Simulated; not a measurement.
Values are calculated unless marked as measured or tabulated.
Isoelectronic series with 51 electrons, each ion in its NIST ground configuration. Level of theory: scalar-relativistic Kohn-Sham, LDA (Slater exchange, Perdew-Wang correlation), spin-polarised, spherical densities, finite nucleus; open shells are filled with parallel spins first (spin-orbit coupling, left out, can overturn this in heavy ions); Fermi nuclear charge, rms radius of each element as measured or else 0.836 A^(1/3) + 0.57 fm (a radial shooting solver on a logarithmic mesh with Libxc functionals). Total energies (hartree) and orbital eigenvalues (eV):

ion    configuration  E (hartree)      4f up    4d down      4d up    4p down
Ho16+  [Kr] 4d10 4f5  -12521.0977  -345.4357  -503.8440  -509.7617  -650.8304
Er17+  [Kr] 4d10 4f5  -12976.2588  -385.4334  -550.2128  -556.3277  -703.1233
Tm18+  [Kr] 4d10 4f5  -13440.8900  -427.2892  -598.4325  -604.7393  -757.3904
Yb19+  [Kr] 4d10 4f5  -13914.9803  -470.9845  -648.4901  -654.9844  -813.6213
Lu20+  [Kr] 4d10 4f5  -14398.6725  -516.5034  -700.3748  -707.0531  -871.8084
Hf21+  [Kr] 4d10 4f5  -14892.0905  -563.8324  -754.0779  -760.9370  -931.9463
Ta22+  [Kr] 4d10 4f5  -15395.2587  -612.9603  -809.5928  -816.6300  -994.0324
W23+   [Kr] 4d10 4f5  -15908.2742  -663.8773  -866.9139  -874.1270  -1058.065
Re24+  [Kr] 4d10 4f5  -16431.2476  -716.5747  -926.0366  -933.4236  -1124.044
Os25+  [Kr] 4d10 4f5  -16964.2316  -771.0453  -986.9575  -994.5167  -1191.972
Ir26+  [Kr] 4d10 4f5  -17507.4114  -827.2823  -1049.674  -1057.404  -1261.848
Pt27+  [Kr] 4d10 4f5  -18060.8091  -885.2804  -1114.183  -1122.082  -1333.678
Au28+  [Kr] 4d10 4f5  -18624.5820  -945.0343  -1180.484  -1188.552  -1407.464
Hg29+  [Kr] 4d10 4f5  -19198.8044  -1006.540  -1248.575  -1256.811  -1483.210
Tl30+  [Kr] 4d10 4f5  -19783.6385  -1069.793  -1318.456  -1326.858  -1560.922
Pb31+  [Kr] 4d10 4f5  -20379.1615  -1134.790  -1390.127  -1398.695  -1640.606
Bi32+  [Kr] 4d10 4f5  -20985.5290  -1201.528  -1463.587  -1472.320  -1722.267
Po33+  [Kr] 4d10 4f5  -21602.8195  -1270.004  -1538.837  -1547.735  -1805.911

Timing: 18 timed runs behind this took 0.24 to 0.25 s of wall time each (median 0.24 s), on one thread (processor not recorded).
